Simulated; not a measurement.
Reactions of `C=C(C)C=S`.

Gas-phase electronic energies from the program, PBE0-D4/def2-TZVP geometries. CCSD(T)/CBS is the MP2 limit (def2-TZVPP, def2-QZVPP) plus CCSD(T) − MP2 in def2-TZVPP, frozen cores. This one scheme is used for every species. Functionals use def2-TZVPP. B3LYP here is the variant with VWN-RPA as its local correlation; programs differ in this. Triplets are unrestricted, without spin–orbit coupling. For Ge outer-core shells are correlated without core-valence functions, which leaves a few kJ/mol of doubt a bond. Scalar relativity is left out up to krypton. Each species was taken in one conformer, which may not be the lowest.

```tsv
reaction	HF/CBS(def2) (kJ/mol)	ωB97X-V (kJ/mol)	CCSD/CBS(def2) (kJ/mol)	B3LYP-D4 (kJ/mol)	CCSD(T)/CBS(def2) (kJ/mol)
`C=C(C)C=S` → `C=CC=S` + `[CH2]` (triplet)	298	462	439	444	452
`C=C(C)C=S` → `C=C=C(C)S`	68	64	69	67	73
`C=C(C)C=S` + H₂ → `C=S` + `C=CC`	-34	-6	-11	3	-2
`C=C(C)C=S` + `C[O][Ge][SH]` → `C[O][Ge][S]C` + `C=CC=S`	23	27	26	26	26
`C=C(C)C=S` + `CF` → `C=C(C=S)CF` + CH₄	-11	-16	-13	-15	-13
`C=C(C)C=S` → `CCC1=CS1`	146	125	133	146	135
`C=C(C)C=S` → `CC(C)=C=S`	20	13	19	13	20
`C=C(C)C=S` → `C=C1SC1C`	53	25	38	43	39
```

Largest T1 diagnostic: 0.016, for `C=S`.

Wall times of runs on species here (2 to 11 atoms): PBE0-D4/def2-TZVPP single point (15 runs), 0.05 to 3.4 s each; CCSD(T)/def2-TZVPP single point (15 runs), 0.1 s to 4 min each. They ran on 2 to 4 threads of various AMD EPYC, Arm Neoverse and Intel Xeon processors (where recorded). Some hosts were shared, so the times are rough. The program was a development build.
